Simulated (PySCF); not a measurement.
Members of one series of related molecules.

All values: wB97X-D/def2-SVPD (PySCF) at GFN2-xTB geometries, gas phase, one conformer each. Core orbitals are frozen in the response; Δα² is half the sum of the squared differences of the principal polarisabilities.

Question: Rank by mean static polarisability, lowest first.
A. `C=Cc1ncccp1`
B. `p1ccc(nc1)C`
C. `CSc1ncccp1`
D. `COc1ccpcn1`
E. `c1c(ncpc1)CC`
F. `Fc1ccpcn1`

Answer: F (11.19 Å³), B (13.17 Å³), D (14.09 Å³), E (15.01 Å³), A (15.66 Å³), C (16.73 Å³).

Question: Rank by HOMO–LUMO gap, highest first.
A. `CC(=O)c1ncccp1`
B. `Fc1ccpcn1`
C. `Cc1ncccp1`
D. `Cc1ccpcn1`
E. `C=Cc1ncccp1`
F. `ClC1=NC=CC=P1`

Answer: B (9.02 eV), D (8.89 eV), C (8.75 eV), F (8.58 eV), E (8.21 eV), A (8.03 eV).

Question: Rank by dipole moment, lowest first.
A. `[CH3:1][C:2](=[O:3])[c:4]1[n:5][cH:6][cH:7][cH:8][p:9]1` with C1–C2–C4–N5 0°
B. `Cc1ncccp1`
C. `C1=CN=CP=C1`
D. `[CH3:1][S:2][c:3]1[n:4][cH:5][cH:6][cH:7][p:8]1` with C1–S2–C3–N4 0°
E. `[CH2:1]=[CH:2][c:3]1[n:4][cH:5][cH:6][cH:7][p:8]1` with C1–C2–C3–N4 0°
F. `Cc1ccpcn1`

Answer: B (1.28 D), E (1.46 D), C (1.93 D), F (2.11 D), D (2.29 D), A (3.91 D).

All values together:

| SMILES | formula | μ (D) | HOMO (eV) | LUMO (eV) | α (Å³) | Δα (Å³) | electrons | α per electron (Å³) |
| --- | --- | --- | --- | --- | --- | --- | --- | --- |
| c1cncpc1 | C4H4NP | 1.93 | -9.00 | -0.20 | 11.06 | 6.26 | 50 | 0.221 |
| Cc1ncccp1 | C5H6NP | 1.28 | -8.84 | -0.10 | 13.11 | 7.20 | 58 | 0.226 |
| Cc1ccpcn1 | C5H6NP | 2.11 | -8.89 | -0.01 | 13.17 | 8.00 | 58 | 0.227 |
| Clc1ncccp1 | C4H3ClNP | 3.51 | -9.15 | -0.57 | 13.35 | 8.18 | 66 | 0.202 |
| COc1ccpcn1 | C5H6NOP | 1.32 | -8.45 | 0.27 | 14.09 | 9.17 | 66 | 0.213 |
| CC(=O)c1ccpcn1 | C6H6NOP | 1.87 | -9.15 | -1.11 | 15.44 | 10.40 | 72 | 0.214 |
| Fc1ccpcn1 | C4H3FNP | 2.25 | -9.28 | -0.25 | 11.19 | 6.55 | 58 | 0.193 |
| CSc1ncccp1 | C5H6NPS | 2.29 | -7.98 | -0.25 | 16.73 | 10.69 | 74 | 0.226 |
| CC(=O)c1ncccp1 | C6H6NOP | 3.91 | -8.88 | -0.85 | 15.16 | 9.05 | 72 | 0.210 |
| c1cnc(C2CC2)pc1 | C7H8NP | 0.81 | -8.60 | -0.10 | 16.29 | 9.04 | 72 | 0.226 |
| C=Cc1ncccp1 | C6H6NP | 1.46 | -8.49 | -0.27 | 15.66 | 11.10 | 64 | 0.245 |
| CCc1ccpcn1 | C6H8NP | 2.07 | -8.86 | -0.01 | 15.01 | 8.45 | 66 | 0.227 |

Conformers: `[CH3:1][O:2][c:3]1[cH:4][cH:5][p:6][cH:7][n:8]1` with C1–O2–C3–C4 180°; `[CH3:1][C:2](=[O:3])[c:4]1[cH:5][cH:6][p:7][cH:8][n:9]1` with C1–C2–C4–C5 180°; `[CH3:1][S:2][c:3]1[n:4][cH:5][cH:6][cH:7][p:8]1` with C1–S2–C3–N4 0°; `[CH3:1][C:2](=[O:3])[c:4]1[n:5][cH:6][cH:7][cH:8][p:9]1` with C1–C2–C4–N5 0°; `[cH:1]1[cH:2][n:3][c:4]([CH:5]2[CH2:6][CH2:7]2)[p:8][cH:9]1` with N3–C4–C5–C6 -144°; `[CH2:1]=[CH:2][c:3]1[n:4][cH:5][cH:6][cH:7][p:8]1` with C1–C2–C3–N4 0°; `[CH3:1][CH2:2][c:3]1[cH:4][cH:5][p:6][cH:7][n:8]1` with C1–C2–C3–C4 85°.

Q: How closely does the mean polarisability follow the number of electrons in this set?

A: The correlation coefficient is 0.89; α per electron runs from 0.193 to 0.245 Å³.

Timing: 12 timed runs behind this (TDDFT wB97X-D/def2-SVPD; inputs of 10 to 17 atoms) needed 22 s to 2.9 min of wall time each (median 61 s), on one thread of Arm Neoverse N1 or Arm Neoverse V1 (where recorded). Some hosts were shared with other jobs, which can slow a run.
